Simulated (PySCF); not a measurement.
From results back to the method.

[(OH)3Ti]2O (singlet state).
Z-matrix (Å and degrees, PBE0-D3(BJ)/def2-SVP geometry), rows numbered from 1:
```
Ti
O   1  1.7632
O   1  1.8309  2  108.61
O   1  1.7817  2  113.97  3   127.95
O   1  1.7993  2  101.37  3  -108.19
Ti  5  1.7980  1  118.98  2    52.07
O   6  1.7814  5  114.70  1   175.22
O   6  1.7634  5  101.34  1    51.86
O   6  1.8313  5  103.03  1   -60.36
H   2  0.9823  1  119.69  3    90.68
H   3  0.9621  1  127.19  2   132.33
H   4  0.9616  1  133.58  2     9.65
H   7  0.9612  6  134.35  5  -104.71
H   8  0.9824  6  119.65  5   -17.24
H   9  0.9621  6  127.25  5  -121.09
```

The closed-shell ground state was solved 3 times with PySCF (density fitting, gas phase), always in the pcSseg-1 (pcSseg-2 on Ti) basis (295 functions), with these functionals: B3LYP, PBE and PBE0.

```csv
row,total energy (Eh),HOMO (eV),LUMO (eV),dipole (D)
P,-2229.6287,-8.48,-1.84,0.74
Q,-2228.6118,-8.77,-1.57,0.75
R,-2228.6441,-7.09,-2.51,0.69
```

Task: Which functional belongs to which row?

Result: P = B3LYP, Q = PBE0, R = PBE. By rising HOMO–LUMO gap: PBE (GGA) 4.58 eV; B3LYP (global hybrid, 20 % exact exchange) 6.64 eV; PBE0 (global hybrid, 25 % exact exchange) 7.20 eV. Total energies of different functionals aren't bounds to one another; each is stationary for its own functional.

Wall time of the runs with 15 atoms in the input: B3LYP/pcSseg-1 Ti:pcSseg-2 NMR shielding, 25 s; PBE/pcSseg-1 Ti:pcSseg-2 NMR shielding, 36 s; PBE0/pcSseg-1 Ti:pcSseg-2 NMR shielding, 42 s. They ran on 2 threads of AMD EPYC 9R45. Each time covers all that its run computed. The hosts were shared with other jobs, which can slow a run.
